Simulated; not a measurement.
Reactions of CH₇FO₂Si₂ (`C[SiH](F)O[SiH2]O`).

Calculated with an electronic-structure code (gas phase, PBE0-D4/def2-TZVP geometries, no zero-point term in ΔE). CCSD(T)/CBS adds triple-zeta CCSD(T) − MP2 to the extrapolated MP2 energy (def2 sets, frozen cores). This one scheme is used for every species. Functionals use def2-TZVPP. def2 core potentials past Kr. For In outer-core shells are correlated without core-valence functions, which leaves a few kJ/mol of doubt a bond. One conformer a species, not always the lowest.

| reaction | CCSD(T)/CBS(def2) (kJ/mol) |
| --- | --- |
| `C[SiH](F)O[SiH2]O` + `CBBF` → `CB[SiH](C)F` + `O[SiH2]OBF` | -11 |
| `C[SiH](F)O[SiH2]O` + `C=C[SiH](O)O` → `C=C[SiH](O)O[SiH2]O` + `C[SiH](O)F` | 2 |
| `C[SiH](F)O[SiH2]O` + `[OH][AlH2]` → `O[SiH2][O][AlH2]` + `C[SiH](O)F` | -1 |
| `C[SiH](F)O[SiH2]O` + propane → `CC[SiH2]O` + `CO[SiH](C)F` | ? |
| `C[SiH](F)O[SiH2]O` + HCl → `C[SiH](F)Cl` + `O[SiH2]O` | 25 |
| `C[SiH](F)O[SiH2]O` + `O[SiH](O)S` → `C[SiH](F)S[SiH](O)O` + `O[SiH2]O` | ? |
| `C[SiH](F)O[SiH2]O` + CH₃NH₂ → `CN[SiH](C)F` + `O[SiH2]O` | 61 |
| `C[SiH](F)O[SiH2]O` + `N[SiH](N)[SiH3]` → `CN[SiH](N)[SiH3]` + `O[SiH2]O[SiH2]F` | 98 |
| `C[SiH](F)O[SiH2]O` + `[SiH3][CH2][InH2]` → `[CH3][InH][CH2][SiH3]` + `O[SiH2]O[SiH2]F` | 28 |
| `C[SiH](F)O[SiH2]O` + `N[SiH](O)Cl` → `O[SiH2]N[SiH](O)Cl` + `C[SiH](O)F` | ? |

Problem. Fill in the missing values. (An estimate is asked.)

Solution. The calculation gave: `C[SiH](F)O[SiH2]O` + propane → `CC[SiH2]O` + `CO[SiH](C)F`: +192.8 kJ/mol; `C[SiH](F)O[SiH2]O` + `O[SiH](O)S` → `C[SiH](F)S[SiH](O)O` + `O[SiH2]O`: +50.5 kJ/mol; `C[SiH](F)O[SiH2]O` + `N[SiH](O)Cl` → `O[SiH2]N[SiH](O)Cl` + `C[SiH](O)F`: +59.9 kJ/mol.

Largest T1 diagnostic: 0.013, for `[SiH3][CH2][InH2]`.

Wall-clock times of runs on species here (2 to 15 atoms): PBE0-D4/def2-TZVPP single point (26 runs), 0.2 to 7 s each on 2 to 4 threads, plus one NVIDIA H100 GPU for 5 of the runs; PBE0-D4/def2-TZVP vibrational analysis (19 runs), 1.5 s to 3.5 min each on 2 to 4 threads. They ran on various AMD EPYC, Arm Neoverse and Intel Xeon processors (where recorded). Some hosts and some GPUs were shared with other jobs. The program was a development build.
